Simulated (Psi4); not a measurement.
benzoquinone (C6H4O2), singlet, at a GFN2-xTB geometry. Base run: MP2/6-31G (Psi4).

Here is a job for Psi4.
```
memory 2 GB

molecule {
0 1
O     2.61718484    0.51914830   -0.01082416
C     1.42622774    0.28290845   -0.00589860
C     0.41173671    1.35470827    0.04155026
C    -0.89730690    1.09504462    0.04696421
C    -1.42622774   -0.28290845    0.00589860
O    -2.61718484   -0.51914830    0.01082416
C    -0.41173671   -1.35470827   -0.04155026
C     0.89730690   -1.09504462   -0.04696421
H     0.79604929    2.36494929    0.07169503
H    -1.63787548    1.88215271    0.08176126
H    -0.79604929   -2.36494929   -0.07169503
H     1.63787548   -1.88215271   -0.08176126
}

set {
  basis 6-31g
}

energy('mp2')
print_variables()
```

The base run was repeated with changes; each row names its change, and settings that it needs were set with it.

```csv
change,ΔE vs base (eV),SCF-reference <S^2>,SCF cycles
base,0.00,0.000,11
charge = 2; multiplicity = 1,22.32,0.000,13
reference = unrestricted,0.00,0.000,11
charge = 1; multiplicity = 2,9.15,0.877,18
charge = 1; multiplicity = 4,12.33,3.872,17
charge = 0; multiplicity = 5,7.79,6.120,17
charge = -1; multiplicity = 2,-0.37,0.847,15
charge = 0; multiplicity = 3,2.44,2.110,16
```

Open shells are given as the SCF converged; they aren't shown to be the lowest states, and a large step between rows can be another state.

All states are at the same geometry, so the differences are vertical. Another spin state of an ion may lie lower. Anions depend strongly on diffuse functions, and one that lies above the neutral species isn't bound at this level. A row whose <S^2> is well above S(S+1) is a mixture of spin states.
